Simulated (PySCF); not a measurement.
Caution: the highest occupied level lies above zero: the isolated polyanion is unbound against loss of an electron, or held by its Coulomb barrier alone, so the level follows the basis. Caution: the restricted solution is unstable towards spin-unrestricted or complex orbitals, so a lower solution exists and this singlet may not be the ground state.  The multiplicity was assumed; other spin states weren't computed. def2 core potentials replace the inner electrons of Re. The geometry has D4h symmetry (within 0.05 Å) and had no frequency check at the DFT level, so a distortion to lower symmetry isn't ruled out.

B3LYP has the VWN-RPA correlation part, as in Gaussian. 

[Re2Cl8]2-, eclipsed (charge -2, multiplicity 1)

Computed with B3LYP-D3(BJ)/def2-SVPD // PBE-D3(BJ)/def2-SVP run with PySCF.

```json
{
  "HOMO": "0.70 eV",
  "total_energy": "-104431.84 eV",
  "cost": "roughly 17 core-minutes"
}
```

```xyz
10

Re     0.0012     0.0000     1.1087
Re    -0.0011    -0.0001    -1.1087
Cl     2.3052    -0.0078     1.6809
Cl     0.0087     2.3038     1.6821
Cl    -2.3021     0.0081     1.6841
Cl    -0.0058    -2.3036     1.6828
Cl     2.3021    -0.0070    -1.6841
Cl     0.0064     2.3035    -1.6828
Cl    -2.3052     0.0067    -1.6809
Cl    -0.0092    -2.3038    -1.6821
```
Charge -2, spin multiplicity 1.
